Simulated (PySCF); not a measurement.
CH12Ge4: core ionisation energies

C(GeH3)4, CH₁₂Ge₄.
Bonds: C1–Ge2, C1–Ge3, C1–Ge4, C1–Ge5. Hydrogens: H6, H7, H8 on Ge2; H9, H10, H11 on Ge3; H12, H13, H14 on Ge4; H15, H16, H17 on Ge5.

Method used: delta-SCF UKS SCAN, pcX-2 on the ionised atom, pcseg-1 elsewhere, spin-free X2C in PySCF 2.14.0. Binding energies are ΔSCF values: E(core-ionised, relaxed orbitals) − E(ground state) at a fixed geometry, referred to the vacuum level.

Q: What binding energy does each computed site have?

A: 
```
atom(s)  bonded to  level  binding energy (eV)  count
     C1       4 Ge   C 1s               289.66      1
```

Q: Which photon wavelength matches the C 1s of C1 threshold?

A: λ = hc/E = 12398.42 eV Å / 289.66 eV = 42.803 Å.

Q: Give the binding energy of C 1s of C1 in hartree and in kJ/mol.

A: 289.66 eV = 10.6448 Eh = 27948 kJ/mol.

No level of germanium is listed. Geometry: PBE0-D3(BJ)/def2-SVP; no solvent, vibrations or thermal averaging.

The run took 42 s of wall time on Intel Xeon at 2.50 GHz, one thread, on a shared host, and the process peaked at 0.53 GiB of memory.
